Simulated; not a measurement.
Gas-phase electronic energies from the program, PBE0-D4/def2-TZVP geometries. CCSD(T)/CBS adds triple-zeta CCSD(T) − MP2 to the extrapolated MP2 energy (def2 sets, frozen cores). This one scheme is used for every species. DFT in def2-TZVPP. B3LYP here is the variant with VWN-RPA as its local correlation; programs differ in this. For Ge outer-core shells are correlated without core-valence functions, which leaves a few kJ/mol of doubt a bond. Scalar relativity is left out up to krypton. One conformer a species, not always the lowest.

Reaction (ligand exchange at a Ge–Cl bond): `[Cl][GeH]1[CH2][O]1` + `C=N` → `C=[N][GeH]1[CH2][O]1` + HCl

```tsv
level	ΔE (kJ/mol)	difference from CCSD(T)/CBS
PBE-D4	62.6	2.3
r2SCAN-D4	64.7	4.4
PBE0-D4	65.3	5.0
B3LYP-D4	63.1	2.8
ωB97X-V	63.8	3.5
ωB97M-V	64.7	4.4
B2PLYP	63.8	3.5
PBE	65.4	5.1
r2SCAN	65.6	5.3
PBE0	67.8	7.5
B3LYP	67.4	7.1
HF/def2-TZVPP	73.4	13.1
MP2/def2-TZVPP	58.2	-2.1
SCS-MP2/def2-TZVPP	60.3	0.0
CCSD/def2-TZVPP	60.9	0.6
CCSD(T)/def2-TZVPP	58.9	-1.4
HF/def2-QZVPP	73.6	13.3
MP2/def2-QZVPP	59.0	-1.3
SCS-MP2/def2-QZVPP	61.3	1.0
HF/CBS(def2)	73.7	13.4
MP2/CBS(def2)	59.5	-0.8
CCSD/CBS(def2)	62.3	2.0
CCSD(T)/CBS	60.3	0
```

Largest T1 diagnostic among the species: 0.015.

In def2-TZVPP, CCSD(T) changes the Hartree–Fock value by −14.5 kJ/mol (the triples alone add −2.0 kJ/mol) and MP2 changes it by −15.2 kJ/mol. The D4 term adds −4.4 kJ/mol with B3LYP and −2.5 kJ/mol with PBE0; it sums over pairs of atoms, weighted by their polarisabilities, and B3LYP, whose exchange is more repulsive, gets the larger term.

CCSD(T)/CBS has its own doubt, a few kJ/mol and more with outer-core shells, so smaller differences from it don't rank the levels.

Wall times of runs on species here (2 to 10 atoms): PBE0-D4/def2-TZVPP single point (4 runs), 0.2 to 2 s each on 2 to 4 threads; wB97X-V/def2-TZVPP single point (4 runs), 0.6 to 4.8 s each on 2 to 4 threads; PBE0-D4/def2-TZVP vibrational analysis (3 runs), 1.5 to 51 s each on 2 threads; CCSD(T)/def2-TZVPP single point (4 runs), 0.25 s to 1.8 min each on 2 to 4 threads. They ran on AMD EPYC 9R45 or Intel Xeon Platinum 8488C (where recorded). Some hosts were shared, so the times are rough. The program was a development build.
